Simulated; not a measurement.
Cu(tfac)(CO) (C6H4CuF3O3) was relaxed with PBE-D4 (def2-SVP) in these states: charge +1 doublet, charge -1 doublet, neutral singlet. The geometries follow in no particular order.

A:

Cartesian coordinates in Å:
```
Cu 0.264 -0.197 2.293
O -0.453 1.167 1.256
C -0.590 1.256 -0.019
C -1.220 2.527 -0.521
C -0.181 0.241 -0.917
C 0.408 -0.943 -0.459
C 0.819 -2.006 -1.551
F 1.674 -1.426 -2.404
F -0.285 -2.377 -2.212
F 1.388 -3.064 -0.989
O 0.662 -1.296 0.735
H -0.598 3.389 -0.202
H -2.214 2.652 -0.046
H -1.322 2.523 -1.620
H -0.328 0.386 -1.995
C 0.816 -1.121 3.871
O 1.159 -1.709 4.779
```

B:

```xyz
17

Cu    2.1962    0.3871    0.6585
O     0.7855   -0.7440    1.3910
C    -0.3907   -0.8439    0.8993
C    -1.3290   -1.7779    1.6290
C    -0.8547   -0.1536   -0.2523
C    -0.0756    0.7367   -1.0102
C    -0.7719    1.3826   -2.2338
F    -1.8750    2.0689   -1.8475
F    -1.1760    0.4297   -3.1090
F     0.0428    2.2264   -2.8789
O     1.1344    1.0872   -0.8299
H    -1.4370   -1.4385    2.6796
H    -0.8768   -2.7899    1.6710
H    -2.3279   -1.8413    1.1607
H    -1.8903   -0.3246   -0.5750
C     3.8797    0.6948    1.1613
O     4.9661    0.9001    1.4861
```

C:

```tsv
atom	x (Å)	y (Å)	z (Å)
Cu1	-1.6258	1.4286	0.7795
O2	-1.7659	-0.3919	-0.0280
C3	-0.6903	-1.0132	-0.4260
C4	-0.9542	-2.3673	-1.0617
C5	0.6396	-0.5584	-0.3214
C6	1.0501	0.6762	0.2471
C7	2.5151	1.0002	0.3372
F8	3.3182	0.1143	-0.3264
F9	2.9840	1.0262	1.6341
F10	2.8155	2.2407	-0.1618
O11	0.2818	1.6029	0.7609
H12	-1.6290	-2.2537	-1.9410
H13	-1.5000	-3.0248	-0.3468
H14	-0.0289	-2.8841	-1.3868
H15	1.4295	-1.2136	-0.7147
C16	-2.9669	2.4703	1.3086
O17	-3.8726	3.1475	1.6472
```

Question: Judge from the bond lengths which geometry belongs to which state (an estimate).

Answer: A is the charge +1 doublet (Cu1–O2 1.857 Å, Cu1–C16 1.910 Å, C6–C7 1.578 Å); B is the neutral singlet (Cu1–O2 1.951 Å, Cu1–C16 1.784 Å, C6–C7 1.549 Å); C is the charge -1 doublet (Cu1–O2 1.997 Å, Cu1–C16 1.779 Å, C6–C7 1.503 Å).

At PBE-D4/def2-SVP the highest occupied level of the relaxed charge -1 doublet lies above zero (up to 1.79 eV). By energy differences its removal costs 0.51 eV (each at its own geometry, to the charge 0 singlet, at PBE0-D4/def2-TZVP). At PBE-D4/def2-SVP the gap within one spin of the relaxed charge -1 doublet nearly closes, so an electron or hole may be smeared out by delocalisation error.

Timing: 3 timed runs behind this (PBE-D4/def2-SVP relaxation; inputs of 17 atoms) took 24 to 69 s of wall time each, on one NVIDIA H100 GPU, with 2 threads of AMD EPYC 7R13. Launch command: `dft run in.yaml --threads 2 --pin off --events-out ev --progress --plain --max-ram 32768MiB --backend cuda --devices 0, --max-vram 18GiB`. The hosts and some GPUs were shared with other jobs. The program was a development build.
